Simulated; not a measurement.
The numbers below are computed, except where a source is named.
Problem. Fr XLIII, 45 electrons, occupied as [Kr] 4d9 (the NIST ground configuration). Level of theory: Dirac Kohn-Sham, exchange-only PBE, spin-unpolarised, spherical densities, finite nucleus; open shells fill j = l - 1/2 first; Fermi nuclear charge, rms radius 5.6951 fm (a radial shooting solver on a logarithmic mesh with Libxc functionals). Some entries of the table are withheld. Estimate them.

orbital,occ.,eigenvalue (hartree),r(max) (bohr)
1s1/2,2,-3783.509,0.008954
2s1/2,2,-747.3044,0.05278
2p1/2,2,-722.2225,(1)
2p3/2,4,-615.3557,(2)
3s1/2,2,-234.8813,0.1483
3p1/2,2,(3),0.1377
3p3/2,4,(4),0.1540
3d3/2,4,(5),(6)
3d5/2,6,(7),(8)
4s1/2,2,-101.0889,0.3202
4p1/2,2,-96.07260,(9)
4p3/2,4,-88.54930,(10)
4d3/2,4,(11),0.3267
4d5/2,5,(12),0.3343

Solution. 
(1) 2p1/2 r(max) (bohr): 0.03816
(2) 2p3/2 r(max) (bohr): 0.04647
(3) 3p1/2 eigenvalue (hartree): -223.5734
(4) 3p3/2 eigenvalue (hartree): -198.9368
(5) 3d3/2 eigenvalue (hartree): -180.7145
(6) 3d3/2 r(max) (bohr): 0.1190
(7) 3d5/2 eigenvalue (hartree): -175.5742
(8) 3d5/2 r(max) (bohr): 0.1234
(9) 4p1/2 r(max) (bohr): 0.3152
(10) 4p3/2 r(max) (bohr): 0.3428
(11) 4d3/2 eigenvalue (hartree): -80.58313
(12) 4d5/2 eigenvalue (hartree): -79.04661

The run behind this took 0.1 s on one thread (processor not recorded).
